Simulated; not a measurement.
All-electron atom: Si6+ in [He] 2s2 2p4 (the NIST ground configuration). Calculated with a radial shooting solver on a logarithmic mesh with Libxc functionals: scalar-relativistic Kohn-Sham, AM05, spin-polarised, spherical densities, finite nucleus; open shells are filled with parallel spins first; Fermi nuclear charge, rms radius 3.1224 fm.

Normalised radial functions P(r) = r R(r), r in bohr:

```
   r/bohr * 1s down, o 2p up, + 2p down (the largest magnitude, 2.7, reaches the edge; | marks zero, & curves that meet)
 0.008923 &               *
  0.01125 &                   *
  0.01408 &                       *
  0.01775 |&                           *
  0.02221 |&                                *
  0.02801 |&                                     *
  0.03505 | &                                          *
   0.0442 |  &                                              *
  0.05529 |   &                                                *
  0.06973 |     &                                                *
  0.08724 |       &                                             *
     0.11 |          &                                      *
   0.1376 |              &                           *
   0.1736 |                  &              *
   0.2172 |                      &
   0.2739 |             *           +o
   0.3426 |      *                    &
   0.4321 |  *                        &
   0.5406 |*                       &
   0.6817 *                  &
   0.8529 *            &
    1.076 *      &
    1.346 *  &
    1.697 *&
    2.123 &
    2.677 &
     3.35 &
    4.224 &
```

1s down: eigenvalue -1937.5 eV, 0 radial nodes, <r> = 0.111 bohr, 90 % of the charge inside 0.199 bohr. 2p up: eigenvalue -233.71 eV, 0 radial nodes, <r> = 0.482 bohr, 90 % of the charge inside 0.793 bohr. 2p down: eigenvalue -225.24 eV, 0 radial nodes, <r> = 0.490 bohr, 90 % of the charge inside 0.808 bohr.

Timing: the run behind this took 0.06 s on one thread (processor not recorded).
